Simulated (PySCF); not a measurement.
A PySCF script (with the pyscf-properties extension) for the NMR shieldings of `C[SiH2][O][GeH2][CH3]`, C2H10GeOSi, on a GFN2-xTB geometry:

```python
import basis_set_exchange as bse
import numpy as np
from pyscf import gto, dft
from pyscf.prop import nmr

atoms = """
C    -2.596183   -0.228272   -0.447146
Si   -1.261901   -0.272666    0.901590
O    -0.021998    0.701031    0.509535
Ge    1.292019    0.987351   -0.603012
C     2.627074   -0.434802   -0.354605
H    -2.918277    0.790969   -0.644583
H    -2.235023   -0.643197   -1.385500
H    -3.470108   -0.798580   -0.148593
H    -1.723758    0.302931    2.164247
H    -0.771670   -1.648911    1.066799
H     0.689784    1.023797   -1.989700
H     1.742278    2.365973   -0.198908
H     2.185791   -1.405066   -0.570917
H     3.482675   -0.291858   -1.008177
H     2.974882   -0.440711    0.675749
"""
names = dict.fromkeys(["C", "Si", "O", "Ge", "H"], "pcSseg-1")
basis = {el: gto.basis.parse(bse.get_basis(n, elements=[el], fmt="nwchem")) for el, n in names.items()}
mol = gto.M(atom=atoms, basis=basis, charge=0, verbose=0)
mf = dft.RKS(mol, xc="PBE0")
mf.grids.level = 2
mf.grids.alignment = dft.numint.BLKSIZE   # the property module wants whole blocks of grid points
mf.conv_tol = 1e-9
mf.kernel()

calc = nmr.RKS(mf)   # GIAO
C = mf.mo_coeff
Co = C[:, mf.mo_occ > 0]
resp = mf.gen_response(singlet=True, hermi=2)
def vind(x):   # induced exchange potential for any number of trial vectors
    d = np.einsum("pi,xij,qj->xpq", C, 2 * x.reshape(-1, C.shape[1], Co.shape[1]), Co, optimize=True)
    return np.einsum("xpq,pi,qj->xij", resp(d - d.transpose(0, 2, 1)), C, Co, optimize=True).ravel()
mo1, _ = nmr.rhf.solve_mo1(calc, with_cphf=vind)
sigma = calc.kernel(mo1)
for i, s in enumerate(sigma):   # ppm
    w = np.linalg.eigvalsh((s + s.T) / 2)
    print("%2d %-2s iso %8.1f  s11 %8.1f  s22 %8.1f  s33 %8.1f" % (i, mol.atom_pure_symbol(i), w.mean(), *w))
```

Problem. What are the results?

Solution. 
```
 0 C  iso    187.1  s11    175.8  s22    190.5  s33    195.1
 1 Si iso    369.8  s11    313.5  s22    367.0  s33    428.8
 2 O  iso    321.6  s11    231.4  s22    346.1  s33    387.3
 3 Ge iso   1348.2  s11   1202.9  s22   1338.3  s33   1503.5
 4 C  iso    187.6  s11    176.0  s22    191.3  s33    195.5
 5 H  iso     31.3  s11     27.3  s22     29.1  s33     37.5
 6 H  iso     31.2  s11     27.0  s22     30.0  s33     36.7
 7 H  iso     32.0  s11     28.0  s22     28.1  s33     39.7
 8 H  iso     26.5  s11     22.3  s22     25.1  s33     32.1
 9 H  iso     26.5  s11     22.4  s22     25.9  s33     31.1
10 H  iso     26.4  s11     19.4  s22     23.0  s33     36.9
11 H  iso     26.5  s11     19.5  s22     22.1  s33     38.0
12 H  iso     30.9  s11     25.9  s22     29.1  s33     37.7
13 H  iso     31.5  s11     26.7  s22     27.7  s33     40.2
14 H  iso     31.0  s11     26.4  s22     28.2  s33     38.3
```

These numbers come from an equivalent density-fitted implementation of the same equations, which agrees with the script to about 0.01 ppm for H and up to a few tenths of a ppm for heavy atoms, so last digits may differ.

Relativistic effects, spin–orbit coupling among them, are left out; they matter for Ge and for the light atoms bonded to it.

Size and cost of the density-fitted run: 166 basis functions, 23 s wall time on 1 thread of an Arm Neoverse V1, shared host; peak memory 0.82 GiB.
